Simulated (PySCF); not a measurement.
Highest harmonic wavenumber (cm⁻¹) of eight compounds of closed-shell metals: PBE-D3(BJ) beside B3LYP-D3(BJ), computed with PySCF for isolated molecules in the bases named; differences from unrounded values. The eight are the first of their class met in an unordered collection, after screening for sound electronic states; none was chosen by its value. Each level has its own optimised geometry.

```csv
molecule,basis,B3LYP-D3(BJ)
"Al(F)(Br)(OMe) (CH3AlBrFO), SMILES C[O][Al]([F])[Br]",def2-SVP,3080
"Mg(SMe)(SeH) (CH4MgSSe), SMILES C[S][Mg][SeH]",def2-SVP,3142
"AlFBr2, SMILES [F][Al]([Br])[Br]",def2-SVP,892
"Al(F)(Br)(vinyl) (C2H3AlBrF), SMILES [Br][Al]([CH]=C)[F]",def2-SVP,3193
"CH3AlClFO, SMILES [Al]([O]C)([Cl])[F]",def2-SVP,3077
"C2H7AlClN, SMILES C[NH][Al]([Cl])[CH3]",def2-SVP,3567
"Ga(F)(Cl)2(OH2) (Cl2FGaH2O), SMILES O.[Cl][Ga]([Cl])[F] (of its parts, which are bonded in the computed structure), neutral, multiplicity 1",def2-SVP,3810
"Ga(H)(Cl)2(OH2) (Cl₂GaH₃O), SMILES O.[Cl][GaH][Cl] (of its parts, which are bonded in the computed structure), neutral, multiplicity 1",def2-SVP,3784
```

**Question.** Estimate the PBE-D3(BJ) values and say how PBE-D3(BJ) differs from B3LYP-D3(BJ) over the set. (The exact figures need the calculation; the answer reports its results.)

**Answer.** 
```json
[
 {"molecule": "Al(F)(Br)(OMe) (CH3AlBrFO), SMILES C[O][Al]([F])[Br]", "PBE-D3(BJ)": "3014", "difference": "-66"},
 {"molecule": "Mg(SMe)(SeH) (CH4MgSSe), SMILES C[S][Mg][SeH]", "PBE-D3(BJ)": "3083", "difference": "-59"},
 {"molecule": "AlFBr2, SMILES [F][Al]([Br])[Br]", "PBE-D3(BJ)": "867", "difference": "-25"},
 {"molecule": "Al(F)(Br)(vinyl) (C2H3AlBrF), SMILES [Br][Al]([CH]=C)[F]", "PBE-D3(BJ)": "3128", "difference": "-65"},
 {"molecule": "CH3AlClFO, SMILES [Al]([O]C)([Cl])[F]", "PBE-D3(BJ)": "3012", "difference": "-66"},
 {"molecule": "C2H7AlClN, SMILES C[NH][Al]([Cl])[CH3]", "PBE-D3(BJ)": "3493", "difference": "-74"},
 {"molecule": "Ga(F)(Cl)2(OH2) (Cl2FGaH2O), SMILES O.[Cl][Ga]([Cl])[F] (of its parts, which are bonded in the computed structure), neutral, multiplicity 1", "PBE-D3(BJ)": "3682", "difference": "-128"},
 {"molecule": "Ga(H)(Cl)2(OH2) (Cl₂GaH₃O), SMILES O.[Cl][GaH][Cl] (of its parts, which are bonded in the computed structure), neutral, multiplicity 1", "PBE-D3(BJ)": "3639", "difference": "-146"}
]
```
PBE-D3(BJ) lies below B3LYP-D3(BJ) in 8 and above it in 0 of the eight; the mean signed difference is -79 and the largest -146 cm⁻¹.
